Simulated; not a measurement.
The nobelium ion No3+, configuration [Rn] 5f11 6d1 7p1 (not the ground configuration). Method: Dirac Kohn-Sham, LDA (Slater exchange, Perdew-Wang correlation), spin-unpolarised, spherical densities, finite nucleus; open shells fill j = l - 1/2 first; Fermi nuclear charge, rms radius 5.9 fm (estimated from 0.836 A^(1/3) + 0.57 fm); computed with a radial shooting solver on a logarithmic mesh with Libxc functionals.

Radial electron density D(r) = 4 pi r^2 rho(r):

r (bohr),D(r) (e/bohr)
0.002056,87.61
0.002808,114.3
0.003867,141.6
0.005326,162.4
0.007334,169.4
0.01002,160.9
0.0138,147.5
0.019,151.6
0.02596,180.5
0.03575,202.4
0.04923,181.8
0.0678,167.1
0.09262,197.4
0.1276,178.2
0.1757,132.5
0.24,151.7
0.3305,108.6
0.4551,57.88
0.6268,52.93
0.8562,34.57
1.179,18.75
1.624,8.118
2.218,2.405
3.055,0.7401
4.207,0.1979
5.794,0.01771
7.915,0.0003412

D(r) has 4 maxima, at r = 0.00716, 0.0360, 0.102, 0.246 bohr, and minima at 0.0156, 0.0631, 0.178 bohr, inside which lie 2.14, 10.71, 30.36 electrons.

Time and hardware: the calculation behind this took 0.2 s (wall time) on one thread (processor not recorded).
